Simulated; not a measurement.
Consider the ligand exchange at the Se–B bond: `C[Se]BCl` + `[SiH3][SeH]` → `C[Se][Se][SiH3]` + `BCl`.

Computed with an electronic-structure code on PBE0-D4/def2-TZVP structures; ΔE is electronic, products minus reactants. CCSD(T)/CBS is the MP2 limit (def2-TZVPP, def2-QZVPP) plus CCSD(T) − MP2 in def2-TZVPP, frozen cores. This one scheme is used for every species. Functionals use def2-TZVPP. B3LYP here is the variant with VWN-RPA as its local correlation; programs differ in this. For Se outer-core shells are correlated without core-valence functions, which leaves a few kJ/mol of doubt a bond. Scalar relativity is left out up to krypton. Each species was taken in one conformer, which may not be the lowest.

`C[Se]BCl`:

```xyz
8

C    -1.283   -0.295    0.391
Se   -0.319    0.757   -0.939
B     1.473    0.341   -0.451
Cl    2.798    1.041   -1.348
H    -1.914   -1.016   -0.125
H    -0.564   -0.811    1.024
H    -1.896    0.376    0.989
H     1.704   -0.392    0.460
```

`[SiH3][SeH]`:

Cartesian coordinates in Å:
```
Si -0.458 0.345 0.051
Se 0.669 -1.633 -0.056
H -0.013 1.162 1.208
H -1.881 -0.036 0.218
H -0.286 1.135 -1.193
H 1.970 -0.973 -0.228
```

`C[Se][Se][SiH3]`:

```xyz
10

C     0.122    0.613   -1.933
Se    1.078    1.337   -0.400
Se   -0.645    1.298    1.176
Si   -0.178   -0.832    1.843
H    -0.233   -0.391   -1.710
H    -0.705    1.267   -2.199
H     0.846    0.576   -2.749
H    -1.205   -1.211    2.850
H    -0.257   -1.753    0.680
H     1.175   -0.904    2.444
```

`BCl`:

Z-matrix (Å, degrees):
```
B
Cl 1 1.733
H 1 1.190 2 118.1
H 1 1.190 2 118.1 3 180.0
```

| level | ΔE (kJ/mol) | difference from CCSD(T)/CBS |
| --- | --- | --- |
| revPBE-D4 | 62.0 | -3.6 |
| B3LYP-D4 | 56.5 | -9.1 |
| r2SCANh-D4 | 69.8 | 4.2 |
| BHLYP-D4 | 55.1 | -10.5 |
| CAM-B3LYP-D4 | 63.1 | -2.5 |
| ωB97X-V | 64.3 | -1.3 |
| revPBE | 67.3 | 1.7 |
| r2SCANh | 71.0 | 5.4 |
| CAM-B3LYP | 67.3 | 1.7 |
| LC-ωPBE | 72.6 | 7.0 |
| HF/def2-SVP | 67.9 | 2.3 |
| HF/def2-TZVPP | 57.5 | -8.1 |
| MP2/def2-TZVPP | 70.0 | 4.4 |
| HF/def2-QZVPP | 56.2 | -9.4 |
| SCS-MP2/def2-QZVPP | 62.9 | -2.7 |
| MP2/CBS(def2) | 65.7 | 0.1 |
| CCSD(T)/CBS | 65.6 | 0 |

Problem. What do rigid-rotor, harmonic-oscillator terms from PBE0-D4/def2-TZVP frequencies (298.15 K, 1 bar) make of the CCSD(T)/CBS value? (Best estimate.)

Solution. Computed: ΔZPE = +0.9 kJ/mol, ΔH = +67.6 kJ/mol, ΔS = -10 J/(mol·K), ΔG = +70.7 kJ/mol.

Largest T1 diagnostic among the species: 0.012.

In def2-TZVPP, CCSD(T) changes the Hartree–Fock value by +12.3 kJ/mol (the triples alone add +0.6 kJ/mol) and MP2 changes it by +12.4 kJ/mol. At CCSD(T), def2-SVP lies +12.8 kJ/mol from the extrapolated value and def2-TZVPP +4.2 kJ/mol. The D4 term adds −6.6 kJ/mol with B3LYP and −3.8 kJ/mol with PBE0; it sums over pairs of atoms, weighted by their polarisabilities, and B3LYP, whose exchange is more repulsive, gets the larger term.

CCSD(T)/CBS has its own doubt, a few kJ/mol and more with outer-core shells, so smaller differences from it don't rank the levels.

Wall times of runs on species here (4 to 10 atoms): revPBE-D4/def2-TZVPP single point (4 runs), 0.45 to 2.3 s each; PBE0-D4/def2-TZVPP single point (4 runs), 0.55 to 4.1 s each; B3LYP-D4/def2-TZVPP single point (4 runs), 0.7 to 6.5 s each; r2SCANh-D4/def2-TZVPP single point (4 runs), 1.1 to 6 s each; MP2/def2-QZVPP single point (3 runs), 7.5 to 27 s each; PBE0-D4/def2-TZVP vibrational analysis (4 runs), 3.1 s to 3 min each. They ran on 2 to 4 threads of Arm Neoverse V1 (where recorded). Some hosts were shared with other jobs. The program was a development build.
